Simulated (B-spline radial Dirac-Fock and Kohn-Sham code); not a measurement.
## Compton profile of Es⁹⁴⁺

System: Es⁹⁴⁺, [He] 2s2 2p1.

The computed values come from a radial B-spline solver: the impulse approximation on relativistic Hartree-Fock (Dirac-Fock) wave functions, averaged over the configuration. pz is in atomic units of momentum; subshell profiles are per electron, for a selection of subshells; open shells are spread over both j values by their weights.

```
 pz   J total   J 1s1/2   J 2p1/2   J 2p3/2
  0   0.07130   0.00655    0.0109    0.0133
1.4   0.07109   0.00655    0.0109    0.0133
  2   0.07088   0.00654    0.0109    0.0133
  3   0.07037   0.00653    0.0109    0.0133
4.3   0.06941   0.00652    0.0109    0.0133
6.3   0.06733   0.00649    0.0109    0.0133
9.2   0.06320   0.00643    0.0108    0.0132
 13   0.05639   0.00631    0.0106    0.0128
 19   0.04446   0.00606    0.0101    0.0117
 28   0.02908   0.00556   0.00839   0.00881
 41   0.01657   0.00468   0.00538   0.00461
 60  0.009632   0.00338   0.00230   0.00143
 88  0.005243   0.00194  0.000644  0.000257
130  0.002192  0.000836  0.000132  3.03e-05
```

J(0) = 0.07130. The 2s1/2 subshell gives the largest part, 64 %.

Mean momentum ⟨p⟩ by subshell (a.u.): 1s1/2 130, 2s1/2 47.7, 2p1/2 61.0, 2p3/2 47.1.
